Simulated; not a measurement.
Results of a calculation; reference values are marked as such.
Q: These are the eigenvalues of the occupied orbitals of an atom or ion with whole-number occupations (eV). Code: a radial shooting solver on a logarithmic mesh with Libxc functionals. Model: Dirac Kohn-Sham, BLYP, spin-unpolarised, spherical densities, finite nucleus; Fermi nuclear charge, rms radius of each element as measured or else 0.836 A^(1/3) + 0.57 fm.

| orbital | eigenvalue |
|---|---|
| 1s1/2 | -101230.7 |
| 2s1/2 | -18599.78 |
| 2p1/2 | -17919.42 |
| 2p3/2 | -15009.71 |
| 3s1/2 | -4676.476 |
| 3p1/2 | -4364.871 |
| 3p3/2 | -3704.644 |
| 3d3/2 | -3196.219 |
| 3d5/2 | -3058.600 |
| 4s1/2 | -1220.392 |
| 4p1/2 | -1081.993 |
| 4p3/2 | -914.8387 |
| 4d3/2 | -690.2349 |
| 4d5/2 | -659.1129 |
| 4f5/2 | -365.4528 |
| 4f7/2 | -357.8092 |
| 5s1/2 | -336.8894 |
| 5p1/2 | -285.7021 |
| 5p3/2 | -249.2336 |
| 5d3/2 | -174.1392 |
| 5d5/2 | -168.8075 |

Which element is it, and in what charge state? The configuration may be excited. Open shells, if any, fill j = l - 1/2 first.

A: Z = 87, francium, charge +9: Fr9+ in [Xe] 4f14 5d10. The list shows which subshells hold electrons but not how many an open one holds; the 1s level, -3720.2 hartree, gives Z - s = 86.3 by -(Z - s)^2/2, which with screening and relativity narrows Z to a few neighbours, and the depths of the outer levels then fix element, charge and occupations together.

Time and hardware: the calculation behind this took 0.2 s of wall time on one thread (processor not recorded).
